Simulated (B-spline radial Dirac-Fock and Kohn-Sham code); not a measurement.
**Core and valence levels of Am**

System: atomic americium, configuration [Rn] 5f5 6d2 7s2 (not the ground configuration); nuclear rms radius 5.9048 fm (A = 243).

The run's input, task.json:

```json
{"items": [{
  "Z": 95,
  "q": 0,
  "cfg": [[1, 0, 2], [2, 0, 2], [2, 1, 6], [3, 0, 2], [3, 1, 6], [3, 2, 10], [4, 0, 2], [4, 1, 6], [4, 2, 10], [4, 3, 14], [5, 0, 2], [5, 1, 6], [5, 2, 10], [5, 3, 5], [6, 0, 2], [6, 1, 6], [6, 2, 2], [7, 0, 2]],
  "A": 243,
  "rrms": 5.9048,
  "do": ["binding"]
}]}
```

Command: `python xray_run.py task.json out`

These are calculated numbers from a radial finite-basis atomic code; the model is multi-electron Dirac-Fock with separately optimised hole states, Breit and Lamb-shift corrections added in first order. No correlation. Energies are counted from the vacuum level.

All terms are in eV, carry their sign (relaxation lowers the binding energy) and add up to the binding energy; ⟨r⟩ is the mean radius of the orbital in the initial state.

```csv
subshell,−ε (Koopmans),relaxation,Gaunt,retardation,QED,binding energy,⟨r⟩ (bohr)
1s,125917.4,-109.60,-594.82,57.75,-287.45,124983.3,0.013
2s,24010.0,-66.41,-73.50,5.78,-48.56,23827.4,0.054
2p1/2,23153.7,-72.49,-123.67,11.50,-4.54,22964.5,0.043
2p3/2,18654.6,-65.75,-77.01,18.68,-6.50,18524.0,0.054
3s,6218.7,-38.62,-14.70,1.17,-11.40,6155.2,0.140
3p1/2,5828.9,-40.32,-24.69,1.85,-1.40,5764.3,0.131
3p3/2,4773.3,-36.60,-14.86,3.81,-1.76,4723.9,0.150
3d3/2,4163.6,-40.45,-10.98,1.08,0.79,4114.1,0.130
3d5/2,3954.9,-39.25,-7.71,1.18,0.28,3909.4,0.135
4s,1668.3,-19.22,-3.40,0.27,-3.05,1642.9,0.304
4p1/2,1489.5,-19.43,-5.83,0.41,-0.30,1464.4,0.302
4p3/2,1206.4,-17.48,-3.13,0.92,-0.40,1186.3,0.337
4d3/2,922.2,-17.83,-1.80,0.14,0.25,903.0,0.333
4d5/2,870.3,-17.27,-1.01,0.18,0.12,852.4,0.344
4f5/2,495.6,-18.24,0.09,-0.11,0.23,?,0.331
4f7/2,481.9,-17.93,0.44,-0.10,0.18,464.5,0.336
5s,397.8,-8.94,-0.73,0.05,-0.76,387.5,0.630
5p1/2,324.2,-8.65,-1.24,0.07,-0.04,314.4,0.653
5p3/2,254.9,-7.65,-0.58,0.20,-0.07,246.8,0.728
5d3/2,143.5,-6.87,-0.19,0.01,0.08,136.5,0.807
5d5/2,132.8,-6.58,-0.03,0.01,0.05,126.3,0.834
5f,16.92,-4.19,0.15,-0.03,0.04,12.90,1.216
6s,68.49,-3.02,-0.12,0.01,-0.15,65.21,1.382
6p1/2,44.10,-2.71,-0.19,0.01,0.00,41.21,1.525
6p3/2,31.39,-2.11,-0.07,0.03,0.00,29.25,1.757
6d,6.07,-0.80,0.01,0.00,0.01,5.30,2.914
7s,6.23,-0.30,-0.01,0.00,-0.01,5.91,3.964
```

Task: Which binding energy belongs in the row of 4f5/2?

Result: 477.5 eV, the sum of the terms in that row (to rounding).

For the deepest level, K (1s), the Breit terms make up -0.430 % of the binding energy, QED -0.230 % and orbital relaxation -0.088 %.

Spin-orbit splittings: 2p 4440.5 eV, 3p 1040.4 eV, 3d 204.6 eV, 4p 278.1 eV, 4d 50.60 eV, 4f 13.08 eV, 5p 67.60 eV, 5d 10.25 eV.
